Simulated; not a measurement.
`C=CSBO` and `C=CS` differ in one atom or group.

PBE0-D4/def2-TZVP geometries, multiplicity 1. Each molecule was computed in one conformer, which needn't be the lowest.

| property | `C=CSBO` |
| --- | --- |
| HOMO–LUMO gap (ωB97M-V/def2-TZVPP) / eV | 10.15 |
| HOMO energy (PBE/def2-TZVPP) / eV | -5.72 |
| HOMO energy (B3LYP/def2-TZVPP) / eV | -6.53 |
| HOMO–LUMO gap (B3LYP/def2-TZVPP) / eV | 5.64 |
| size of the dipole moment (ωB97M-V/def2-TZVPP) / D | 1.71 |
| size of the dipole moment (B3LYP/def2-TZVPP) / D | 1.66 |

**Question.** What does the change do to each property? (Estimate.)

**Answer.** Computed: 
```
                                          property  `C=CS`  shift
           HOMO–LUMO gap (ωB97M-V/def2-TZVPP) / eV   10.76   0.61
                 HOMO energy (PBE/def2-TZVPP) / eV   -5.44   0.28
               HOMO energy (B3LYP/def2-TZVPP) / eV   -6.30   0.23
             HOMO–LUMO gap (B3LYP/def2-TZVPP) / eV    6.11   0.47
size of the dipole moment (ωB97M-V/def2-TZVPP) / D    1.14  -0.57
  size of the dipole moment (B3LYP/def2-TZVPP) / D    1.12  -0.54
```

With PBE0 the HOMO rises by 0.23 eV and the LUMO rises by 0.73 eV, so the gap widens by about 0.50 eV. PBE moves the HOMO by 0.28 eV and ωB97M-V by 0.20 eV. Dipoles are sizes alone; their direction can turn.

B3LYP here is the variant with VWN-RPA as its local correlation; programs differ in this.

Positive LUMOs are unbound, so they and the gaps depend on the basis.

Wall-clock times of runs on species here (7 to 10 atoms): PBE0-D4/def2-TZVPP single point (2 runs), 0.75 to 2.6 s each; B97M-V/def2-TZVPP single point, 1.8 s; wB97M-V/def2-TZVPP single point (2 runs), 2.1 to 10 s each; PBE0-D4/def2-TZVP relaxation (2 runs), 4.5 to 24 s each; PBE0-D4/def2-TZVP vibrational analysis, 20 s. They ran on 4 threads of Arm Neoverse V1 or Intel Xeon Platinum 8488C. The hosts were shared with other jobs. The program was a development build.
